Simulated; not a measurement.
Reactions of `CB(N)S`.

Computed with an electronic-structure code on PBE0-D4/def2-TZVP structures; ΔE is electronic, products minus reactants. CCSD(T)/CBS is the MP2 limit (def2-TZVPP, def2-QZVPP) plus CCSD(T) − MP2 in def2-TZVPP, frozen cores. This one scheme is used for every species. DFT in def2-TZVPP. One conformer a species, not always the lowest.

| reaction | CCSD/CBS(def2) (kcal/mol) | PBE0-D4 (kcal/mol) | CCSD(T)/CBS(def2) (kcal/mol) |
| --- | --- | --- | --- |
| `CB(N)S` + `O[SiH3]` → `CB(S)O[SiH3]` + NH₃ | -3.5 | -2.8 | -3.6 |
| `CB(N)S` + H₂O → `CB(N)O` + H₂S | -12.2 | -11.0 | -11.4 |
| `CB(N)S` + `O[SiH3]` → `CB(N)O[SiH3]` + H₂S | -14.1 | -12.2 | -13.5 |
| `CB(N)S` + `C[SiH3]` → `CB(S)C[SiH3]` + NH₃ | 22.1 | 21.7 | 21.4 |
| `CB(N)S` + `[CH3][Al]([NH2])[Cl]` → `C[NH][Al]([CH3])[Cl]` + `NBS` | 20.6 | 20.1 | 20.6 |
| `CB(N)S` + H–F → `NB(F)S` + CH₄ | -30.3 | -30.3 | -29.7 |
| `CB(N)S` + H₂S → `CB(S)S` + NH₃ | 8.6 | 7.3 | 7.8 |
| `CB(N)S` + `C[O][Al]([OH])[Cl]` → `NB(S)Cl` + `C[O][Al]([CH3])[OH]` | 20.4 | 18.7 | 19.7 |
| `CB(N)S` + CH₃SH → `CSB(C)N` + H₂S | -0.2 | -0.3 | -0.6 |
| `CB(N)S` + NH₃ → `NB(N)S` + CH₄ | -18.9 | -18.7 | -18.5 |

Largest T1 diagnostic: 0.013, for `CB(S)S`.

Wall-clock times of runs on species here (2 to 14 atoms): PBE0-D4/def2-TZVPP single point (23 runs), 0.15 to 5.5 s each; PBE0-D4/def2-TZVP vibrational analysis (19 runs), 0.8 s to 3.3 min each. They ran on 2 to 4 threads of various AMD EPYC, Arm Neoverse and Intel Xeon processors (where recorded). Some hosts were shared, so the times are rough. The program was a development build.
